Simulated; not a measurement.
Series: larger H-ended Ge nanodots. All species are isolated molecules in the gas phase. Each species was relaxed from one start; no search for lower structures was made at this level.

The numbers are results of PBE-D3(BJ)/def2-SVP run with an electronic-structure code, not measurements.

```json
[
 {"species": "Ge10H16 nanodot", "HOMO–LUMO gap (eV)": "___", "dipole moment (D)": "0.00"},
 {"species": "Ge26H32 nanodot", "HOMO–LUMO gap (eV)": "3.93", "dipole moment (D)": "0.00"},
 {"species": "Ge29H36 nanodot", "HOMO–LUMO gap (eV)": "___", "dipole moment (D)": "0.00"},
 {"species": "Ge35H36 nanodot", "HOMO–LUMO gap (eV)": "3.72", "dipole moment (D)": "0.00"}
]
```

Q: Some entries are withheld; supply them.

A: 
- Ge10H16 nanodot, HOMO–LUMO gap (eV): 5.12
- Ge29H36 nanodot, HOMO–LUMO gap (eV): 3.89
